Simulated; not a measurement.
Tc2+, 41 electrons, occupied as [Kr] 4d5 (the NIST ground configuration). All-electron calculation, Dirac Kohn-Sham, SOGGA, spin-unpolarised, spherical densities, finite nucleus; open shells are shared between the two j in proportion to 2j + 1; Fermi nuclear charge, rms radius 4.4112 fm. Program: a radial shooting solver on a logarithmic mesh with Libxc functionals.

Unscreened Slater integrals over Kohn-Sham orbitals (hartree). Large and small components are both included. Empty in this configuration: 5s1/2.

\begin{tabular}{lr}
integral & value \\ \hline
F0(4d5/2,4d5/2) & 0.55950 \\
F2(4d5/2,4d5/2) & 0.27847 \\
F4(4d5/2,4d5/2) & 0.18119 \\
F0(4d5/2,4d3/2) & 0.56217 \\
F2(4d5/2,4d3/2) & 0.27979 \\
G2(4d5/2,4d3/2) & 0.27970 \\
G4(4d5/2,4d3/2) & 0.18201 \\
F0(4d5/2,4p3/2) & 0.63874 \\
F2(4d5/2,4p3/2) & 0.30947 \\
G1(4d5/2,4p3/2) & 0.38466 \\
G3(4d5/2,4p3/2) & 0.23396 \\
F0(4d5/2,4p1/2) & 0.64423 \\
G3(4d5/2,4p1/2) & 0.23106 \\
F0(4d5/2,5s1/2) & 0.37754 \\
G2(4d5/2,5s1/2) & 0.078364 \\
F0(4d3/2,4d3/2) & 0.56489 \\
F2(4d3/2,4d3/2) & 0.28117 \\
F0(4d3/2,4p3/2) & 0.64274 \\
F2(4d3/2,4p3/2) & 0.31252 \\
G1(4d3/2,4p3/2) & 0.38958 \\
G3(4d3/2,4p3/2) & 0.23702 \\
F0(4d3/2,4p1/2) & 0.64836 \\
G1(4d3/2,4p1/2) & 0.38546 \\
F0(4d3/2,5s1/2) & 0.37822 \\
G2(4d3/2,5s1/2) & 0.076727 \\
F0(4p3/2,4p3/2) & 0.76235 \\
F2(4p3/2,4p3/2) & 0.40012 \\
F0(4p3/2,4p1/2) & 0.77198 \\
G2(4p3/2,4p1/2) & 0.40433 \\
F0(4p3/2,5s1/2) & 0.39606 \\
G1(4p3/2,5s1/2) & 0.029800 \\
F0(4p1/2,4p1/2) & 0.78208 \\
F0(4p1/2,5s1/2) & 0.39724 \\
G1(4p1/2,5s1/2) & 0.028436 \\
F0(5s1/2,5s1/2) & 0.31753 \\
\end{tabular}

Cost: the calculation behind this needed 0.12 s of wall time on one thread (processor not recorded).
